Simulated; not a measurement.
Values are calculated unless marked as measured or tabulated.
Pa III, configuration [Rn] 5f1 6d1 7p1 (not the ground configuration). Level of theory: Dirac Kohn-Sham, PBEsol, spin-unpolarised, spherical densities, point nucleus; open shells fill j = l - 1/2 first (a radial shooting solver on a logarithmic mesh with Libxc functionals).

Normalised radial functions P(r) = r R(r) (large component), r in bohr:

r           5d5/2    6s1/2    6d5/2
0.002312   0.0002   0.1036   0.0000
0.003183   0.0004   0.1180   0.0001
0.004384   0.0009   0.1278   0.0003
0.006037   0.0022   0.1279   0.0007
0.008248   0.0052   0.1117   0.0017
0.01136    0.0121   0.0707   0.0039
0.01564    0.0272   0.0008   0.0088
0.02154    0.0584  -0.0905   0.0189
0.02967    0.1173  -0.1726   0.0379
0.04053    0.2121  -0.1896   0.0685
0.05581    0.3428  -0.0866   0.1106
0.07686    0.4562   0.1218   0.1467
0.1058     0.4327   0.2721   0.1381
0.1458     0.1433   0.1394   0.0430
0.1991    -0.3436  -0.2235  -0.1142
0.2742    -0.6712  -0.3660  -0.2131
0.3777    -0.3732   0.0621  -0.1004
0.5201     0.4662   0.5406   0.1776
0.7162     1.1417   0.2628   0.3365
0.9863     1.1132  -0.5699   0.1442
1.347      0.6352  -0.9958  -0.2783
1.856      0.2111  -0.7363  -0.6299
2.555      0.0378  -0.2854  -0.6749
3.519      0.0031  -0.0559  -0.4642
4.846      0.0001  -0.0047  -0.2043
6.621      0.0000  -0.0001  -0.0520
9.118      0.0000  0.0000  -0.0059
12.56      0.0000  0.0000  -0.0002

5d5/2: eigenvalue -109.15 eV, 2 radial nodes at r = 0.161, 0.441 bohr, <r> = 0.917 bohr, 90 % of the charge inside 1.34 bohr. 6s1/2: eigenvalue -63.575 eV, 5 radial nodes at r = 0.0157, 0.0644, 0.166, 0.365, 0.797 bohr, <r> = 1.49 bohr, 90 % of the charge inside 2.11 bohr. 6d5/2 (empty): eigenvalue -16.472 eV, 3 radial nodes at r = 0.160, 0.428, 1.11 bohr, <r> = 2.67 bohr, 90 % of the charge inside 3.95 bohr.

Timing: the calculation behind this needed 0.24 s of wall time on one thread (processor not recorded).
